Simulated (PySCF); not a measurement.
# Run times: radon in x2c-TZVPall-2c with one added diffuse shell each of s, p, d, f type

Measured wall times of calculations with PySCF 2.14 in x2c-TZVPall-2c with one added diffuse shell each of s, p, d, f type (12s12p10d4f, 126 functions), with two-component X2C-1e, run from one Python driver. Hardware: 1 thread of AMD EPYC 7B13 on a shared host, 3 GiB allowed. The two-electron integrals over 126 functions were computed once and kept in memory (14 CPU seconds with the set-up); the times below exclude them.

Launch command (the driver calls PySCF for each step listed in the task file):

```bash
OMP_NUM_THREADS=1 python sorun2.py TASK.json OUT
```

```
                   species                                      step  iterations  wall time (s)
                   Rn [Rn]                            GHF, spin-free           6            7.6
                   Rn [Rn]            GMP2 (26 electrons), spin-free                        2.5
                   Rn [Rn]                  GHF, screened spin-orbit           7            8.5
                   Rn [Rn]  GMP2 (26 electrons), screened spin-orbit                        1.6
Rn⁺ [Xe] 4f14 5d10 6s2 6p5                            GHF, spin-free           7              9
Rn⁺ [Xe] 4f14 5d10 6s2 6p5            GMP2 (25 electrons), spin-free                        1.5
Rn⁺ [Xe] 4f14 5d10 6s2 6p5  GMP2 (25 electrons), screened spin-orbit                        1.5
```

Problem. Roughly how long does GHF, screened spin-orbit take for Rn⁺ [Xe] 4f14 5d10 6s2 6p5 here?

Solution. About 9.9 s.

Peak memory of the process: 0.7 GiB. Times on a shared host vary from run to run.
